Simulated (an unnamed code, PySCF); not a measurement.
Ga(H)(OH)(OMe) (CH₅GaO₂), SMILES C[O][GaH][OH].

Coordinates come from a PBE-D3(BJ)/def2-SVP optimisation. The structure was generated by enumeration; whether it is a known compound was not checked. Other conformers were not sampled.

Vertical ionisation energy (IE) and electron affinity (EA) in eV. Rows of orbital energies are one-electron estimates. Where ΔSCF, EOM or ADC give a negative EA the extra electron is unbound and the value depends on the basis.

```tsv
level	IE	EA
−ε(HOMO), −ε(LUMO), CAM-B3LYP/def2-TZVP (PySCF)	9.19	-0.25
−ε(HOMO), −ε(LUMO), PBE/def2-TZVP (PySCF)	6.23	1.37
ΔSCF, PBE0/def2-SVPD (unnamed code), final states of multiplicity 2 and 2	?	?
ΔSCF, PBE/def2-SVPD (unnamed code), final states of multiplicity 2 and 2	9.70	-0.64
```

Problem. What belongs in the gaps? (Estimate from the structure and the level; the computed values follow.)

Solution. 
- ΔSCF, PBE0/def2-SVPD (unnamed code), final states of multiplicity 2 and 2, IE: 10.03
- ΔSCF, PBE0/def2-SVPD (unnamed code), final states of multiplicity 2 and 2, EA: -0.78

Problem. What vertical singlet–triplet gap does ΔSCF give with PBE0/def2-SVPD (unnamed code) and with PBE/def2-SVPD (unnamed code)? (The exact figures need the calculation; the answer reports its results.)

Solution. 5.67 and 5.29 eV (triplet above singlet where positive).
